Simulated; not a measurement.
All-electron atom: Sn3+ in [Kr] 4d10 5s1. Calculated with a radial shooting solver on a logarithmic mesh with Libxc functionals: Dirac Kohn-Sham, LDA (Slater exchange, Perdew-Wang correlation), spin-unpolarised, spherical densities, finite nucleus; Fermi nuclear charge, rms radius 4.6519 fm.

Unscreened Slater integrals over Kohn-Sham orbitals (cm^-1). Large and small components are both included. Empty in this configuration: 5p1/2.

\begin{tabular}{lr}
integral & value \\ \hline
F0(5s1/2,5s1/2) & 93695 \\
F0(5s1/2,4d5/2) & 113270 \\
G2(5s1/2,4d5/2) & 16893 \\
F0(5s1/2,4d3/2) & 113490 \\
G2(5s1/2,4d3/2) & 16357 \\
F0(5s1/2,4p3/2) & 116390 \\
G1(5s1/2,4p3/2) & 8536.7 \\
F0(5s1/2,5p1/2) & 87095 \\
G1(5s1/2,5p1/2) & 59033 \\
F0(4d5/2,4d5/2) & 182520 \\
F2(4d5/2,4d5/2) & 91482 \\
F4(4d5/2,4d5/2) & 60184 \\
F0(4d5/2,4d3/2) & 183650 \\
F2(4d5/2,4d3/2) & 92026 \\
G2(4d5/2,4d3/2) & 91957 \\
G4(4d5/2,4d3/2) & 60509 \\
F0(4d5/2,4p3/2) & 199040 \\
F2(4d5/2,4p3/2) & 99751 \\
G1(4d5/2,4p3/2) & 126680 \\
G3(4d5/2,4p3/2) & 77869 \\
F0(4d5/2,5p1/2) & 101110 \\
G3(4d5/2,5p1/2) & 10253 \\
F0(4d3/2,4d3/2) & 184790 \\
F2(4d3/2,4d3/2) & 92602 \\
F0(4d3/2,4p3/2) & 200500 \\
F2(4d3/2,4p3/2) & 100750 \\
G1(4d3/2,4p3/2) & 128130 \\
G3(4d3/2,4p3/2) & 78806 \\
F0(4d3/2,5p1/2) & 101270 \\
G1(4d3/2,5p1/2) & 11285 \\
F0(4p3/2,4p3/2) & 220750 \\
F2(4p3/2,4p3/2) & 115480 \\
F0(4p3/2,5p1/2) & 103390 \\
G2(4p3/2,5p1/2) & 6340.2 \\
F0(5p1/2,5p1/2) & 81974 \\
\end{tabular}

The run behind this took 0.16 s (wall time) on one thread (processor not recorded).
